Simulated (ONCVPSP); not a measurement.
Cm: one change to an ONCV potential, before and after

ONCVPSP 4.0.1 input, shortened (lines: element, Z, core and valence counts, functional; n l f; lmax; l rc ep ncon nbas qcut; lloc lpopt rc5 dvloc0; l nproj debl; icmod fcfact rcfact), PBEsol, scalar-relativistic:

```
  Cm 96.00   13    5  -116133      upf
    1    0    2.00
    2    0    2.00
    2    1    6.00
    3    0    2.00
    3    1    6.00
    3    2   10.00
    4    0    2.00
    4    1    6.00
    4    2   10.00
    4    3   14.00
    5    0    2.00
    5    1    6.00
    5    2   10.00
    5    3    7.00
    6    0    2.00
    6    1    6.00
    6    2    1.00
    7    0    2.00
    3
    0    2.50    0.00    4    7    4.00
    1    2.85    0.00    4    7    6.00
    2    3.10    0.00    3    8    4.80
    3    1.55    0.00    4    9   13.30
    4    5    1.00    0.00
    0    2    2.30
    1    1    1.80
    2    2    2.70
    3    2    1.20
    3    5.75    1.75
```

All-electron outer shells of the reference configuration (PBEsol, scalar-relativistic, ld1.x):

```csv
shell,level (eV),outermost node (bohr),outermost maximum (bohr)
5d,-120.98,0.40,0.73
6s,-56.11,0.72,1.23
6p,-25.98,0.82,1.49
5f,-6.81,0.40,0.91
7s,-4.56,1.60,3.23
6d,-2.03,0.98,2.25
```

Change: f: ncon 3, nbas 8.

Cutoffs: the cutoffs (Ha) at which the residual kinetic energy of the hardest occupied pseudo-wave falls to 1 and 0.1 mHa per electron; they do not see the model core or the augmentation charge, which bear on the density cutoff. Errors are all-electron minus pseudo energies relative to the spin-unpolarised reference configuration.

Problem. Predict the effect on cutoff, ghosts and configuration errors.

Solution. The potential gets neither clearly harder nor softer (58 Ha and 66 Ha → 56 Ha and 65 Ha); both files keep a bound ghost (p, s); the errors of the 3 common tests hardly move.

| quantity | base | changed |
| --- | --- | --- |
| cutoff, loose | 58 Ha | 56 Ha |
| cutoff, tight | 66 Ha | 65 Ha |
| loose cutoff by channel | s 6.1 Ha, p 5.7 Ha, d 5.9 Ha, f 58 Ha | s 6.1 Ha, p 5.7 Ha, d 5.9 Ha, f 56 Ha |
| bound ghosts | s, p | s, p |
| GHOST(+) flags under 300 eV | d at 37.5 eV | d at 37.5 eV |
| tests with a reliable result | 3 of 4 | 3 of 4 |
| error for 5f7 6s2 6p6 6d1 7s1, meV [ΔE 7.18 eV] | -6.7 | -6.7 |
| error for 5f7 6s2 6p6 6d1 7s0, meV [ΔE 19.99 eV] | -29 | -29 |
| error for 5f6 6s2 6p6 6d2 7s1, meV [ΔE 13.99 eV] | +29 | +33 |
| s: phases at 2.53 bohr within 0.05 rad from the reference energy up to (Ha; the scan ends near 5) | 2.4 | 2.4 |
| p: phases at 2.89 bohr within 0.05 rad from the reference energy up to (Ha; the scan ends near 5) | -0.0 | -0.0 |
| d: phases at 3.14 bohr within 0.05 rad from the reference energy up to (Ha; the scan ends near 5) | 1.1 | 1.1 |
| f: phases at 1.57 bohr within 0.05 rad from the reference energy up to (Ha; the scan ends near 5) | 3.3 | 3.3 |
| rms error of d²Exc/dni dnj with the model core, mHa | 3.32 | 3.32 |

 A true bound ghost makes a file unfit for plane-wave use even where its test errors are small: the radial tests pick states by their node count and pass the ghost by.

Run times: of two timed runs behind this, the shorter took 7.2 s of wall time and the longer 8.2 s, on one thread (processor not recorded).
